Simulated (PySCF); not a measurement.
## From a computed spectrum to the compound

A species of 5 atoms with charge 1 has these harmonic modes (PBE0, small Gaussian bases with core potentials, PySCF 2.14.0):

```json
{"cm⁻¹": "59", "km/mol": "6.2", "symmetry": "a1"}
{"cm⁻¹": "140", "km/mol": "0.0", "symmetry": "a2"}
{"cm⁻¹": "144", "km/mol": "1.3", "symmetry": "b2"}
{"cm⁻¹": "144", "km/mol": "9.6", "symmetry": "b1"}
{"cm⁻¹": "197", "km/mol": "6.5", "symmetry": "a1"}
{"cm⁻¹": "474", "km/mol": "191.4", "symmetry": "b2"}
{"cm⁻¹": "478", "km/mol": "44.0", "symmetry": "a1"}
{"cm⁻¹": "2056", "km/mol": "1224.4", "symmetry": "b2"}
{"cm⁻¹": "2088", "km/mol": "351.8", "symmetry": "a1"}
```

Which species is it, and in which structure?

[Gd(NC)2]+ (singlet in the valence; each metal's 4f electrons, 7 of them, lie in its core potential, out of spins and levels):
```xyz
5

Gd    0.0000    0.0000   -0.3779
N     1.7510    0.0000    0.8240
C     2.7218    0.0000    1.5253
N    -1.7510    0.0000    0.8240
C    -2.7218    0.0000    1.5253
```
Ideal gas at 298.15 K and 1 bar: S = 370.9 J/(mol K), Cp = 84.2 J/(mol K), H − H(0 K) = 20.0 kJ/mol (rigid rotor, harmonic modes, spin degeneracy alone, that of the 4f electrons in the core included; the modes under 60 cm⁻¹ make these uncertain). An lcecp potential fixes the number of 4f electrons, so in runs with it no electron can move into or out of that shell.
 Other answers can fit too; this one was computed.

Cost: the PySCF run behind this (5 atoms in its input) took 24 s on 2 threads of Intel Xeon 6975P-C (Granite Rapids). The host was shared with other jobs.
